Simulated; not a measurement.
All-electron atom: Po77+ in [He] 2s2 2p3.

Method: Dirac Kohn-Sham, PBE, spin-unpolarised, spherical densities, finite nucleus; open shells fill j = l - 1/2 first; Fermi nuclear charge, rms radius 5.5628 fm; computed with a radial shooting solver on a logarithmic mesh with Libxc functionals.

Energy parts (eV):
part                      energy
total                 -337448.40
kinetic                426199.33
electron-nucleus      -775139.67
Hartree                 14830.13
exchange-correlation    -3338.19

Orbitals (lengths in bohr, moments of r in powers of bohr; <r^-3> diverges for s and p1/2):
orbital  occ.  eigenvalue (eV)  <r^-3>  small-component weight
1s1/2       2        -101905.2       -                1.03e-01
2s1/2       2        -24719.71       -                2.52e-02
2p1/2       2        -24313.46       -                2.51e-02
2p3/2       1        -21683.74   27400                2.22e-02

The highest occupied level is 2p3/2 at -21684 eV. The density falls to 0.001 e/bohr^3 at r = 0.26 bohr. The electron density at the nucleus is 3.11e+06 e/bohr^3. For comparison, the ionisation energy in NIST's Atomic Spectra Database is 21860 eV (theoretical). In exact Kohn-Sham theory the highest level is minus the ionisation energy; the functional's error, spin-orbit coupling or QED terms that a run lacks, the filling of open shells and the uncertainty of a tabulated value can all part the two.

Beside tabulated values, note that spin-unpolarised runs miss the spin-polarisation part of the exchange energy of open shells.

The calculation behind this needed 0.04 s on one thread (processor not recorded).
